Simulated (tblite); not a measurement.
C₅H₉AlBrCl.
Atom-mapped SMILES: `[CH3:1][C@H:2]([CH:3]1[CH2:4][CH2:5]1)[Al:6]([Cl:7])[Br:8]` (hydrogens: H9, H10, H11 on C1; H12 on C2; H13 on C3; H14, H15 on C4; H16, H17 on C5)

Computed with GFN2-xTB (tblite), gas phase: L-BFGS steps from a force-field or distance-geometry start until the largest atomic force falls under 0.01 eV/Å.

Step 28: E = -683.0188 eV
```
atom  x, y, z in Å  |  force x, y, z in eV/Å
C1      1.4321   -1.5348   -0.2662    0.039  -0.005  -0.071
C2      0.5446   -0.5228    0.4942    0.087   0.099   0.058
C3     -0.8721   -0.5069   -0.0534   -0.072   0.052  -0.036
C4     -1.8746    0.4749    0.4648   -0.079   0.046   0.018
C5     -1.3596    0.5995   -0.9347    0.006   0.011  -0.065
Al6     1.3821    1.3214    0.4223   -0.010   0.053   0.098
Cl7     2.9270    1.8290   -0.7942   -0.013  -0.024  -0.038
Br8     0.7711    2.9331    1.9101   -0.010  -0.051  -0.033
H9      2.2697   -1.0510   -0.7726    0.001   0.027   0.004
H10     1.8438   -2.2843    0.4052    0.005  -0.006   0.024
H11     0.8586   -2.0488   -1.0336   -0.041  -0.041  -0.005
H12     0.4581   -0.8648    1.5378   -0.001  -0.012   0.005
H13    -1.2552   -1.4931   -0.2866   -0.015  -0.098   0.001
H14    -2.8940    0.1550    0.6154   -0.031  -0.049  -0.054
H15    -1.5614    1.2050    1.1967    0.089   0.017   0.010
H16    -2.0064    0.3800   -1.7709   -0.043  -0.014   0.044
H17    -0.6710    1.4207   -1.1442    0.090  -0.006   0.041
```

Step 29: E = -683.0212 eV
```
atom  x, y, z in Å  |  force x, y, z in eV/Å
C1      1.4314   -1.5383   -0.2682    0.017   0.017  -0.057
C2      0.5465   -0.5269    0.4989    0.065   0.073   0.049
C3     -0.8706   -0.5095   -0.0507   -0.077   0.054  -0.023
C4     -1.8705    0.4773    0.4646   -0.053   0.050   0.023
C5     -1.3505    0.6002   -0.9320    0.030  -0.020  -0.086
Al6     1.3747    1.3242    0.4278   -0.029   0.036   0.093
Cl7     2.9078    1.8344   -0.8029   -0.012  -0.020  -0.028
Br8     0.7495    2.9383    1.9092    0.011  -0.066  -0.045
H9      2.2634   -1.0490   -0.7802   -0.015  -0.009   0.021
H10     1.8471   -2.2895    0.4003    0.006   0.029  -0.002
H11     0.8508   -2.0520   -1.0320   -0.010  -0.024   0.014
H12     0.4582   -0.8732    1.5413    0.008  -0.013  -0.008
H13    -1.2567   -1.4947   -0.2843   -0.006  -0.085   0.002
H14    -2.8934    0.1673    0.6137   -0.014  -0.052  -0.052
H15    -1.5480    1.2056    1.1928    0.063   0.030   0.052
H16    -1.9948    0.3842   -1.7697   -0.059  -0.012   0.014
H17    -0.6519    1.4137   -1.1386    0.074   0.012   0.033
```

**Question.** Estimate the geometry and energy of step 30. (The exact step hangs on the optimiser's Hessian estimate; all steps are aligned on step 29, rigid shifts and turns removed.)

**Answer.** E = -683.0229 eV, largest force 0.081 eV/Å
```
atom  x, y, z in Å  |  force x, y, z in eV/Å
C1      1.4309   -1.5398   -0.2702   -0.011   0.033  -0.020
C2      0.5484   -0.5277    0.5023    0.010   0.023   0.016
C3     -0.8707   -0.5106   -0.0493   -0.044   0.023   0.000
C4     -1.8688    0.4795    0.4643   -0.011   0.045   0.012
C5     -1.3445    0.6006   -0.9312    0.033  -0.028  -0.069
Al6     1.3701    1.3269    0.4331   -0.024   0.005   0.054
Cl7     2.8950    1.8362   -0.8089   -0.014  -0.018  -0.015
Br8     0.7358    2.9403    1.9084    0.016  -0.048  -0.027
H9      2.2593   -1.0476   -0.7850   -0.017  -0.027   0.019
H10     1.8491   -2.2919    0.3972    0.004   0.054  -0.021
H11     0.8451   -2.0541   -1.0307    0.013  -0.006   0.028
H12     0.4585   -0.8777    1.5435    0.015  -0.012  -0.016
H13    -1.2570   -1.4974   -0.2830    0.008  -0.037   0.012
H14    -2.8938    0.1741    0.6120    0.010  -0.038  -0.049
H15    -1.5377    1.2058    1.1910    0.024   0.022   0.060
H16    -1.9886    0.3866   -1.7690   -0.057  -0.003  -0.006
H17    -0.6380    1.4088   -1.1345    0.045   0.011   0.022
```

The energy changes by -0.0016 eV. The first-order estimate −F·Δx gives -0.0024 eV and the mean of the old and new forces, exact on a quadratic surface, -0.0016 eV. The step makes an angle of 76° with the force vector and moves no atom by more than 0.015 Å.

The cost below is that of the whole relaxation. Time: 2.0 s of wall time. Hardware: one thread of an Arm Neoverse N1, no GPU, on a shared host.
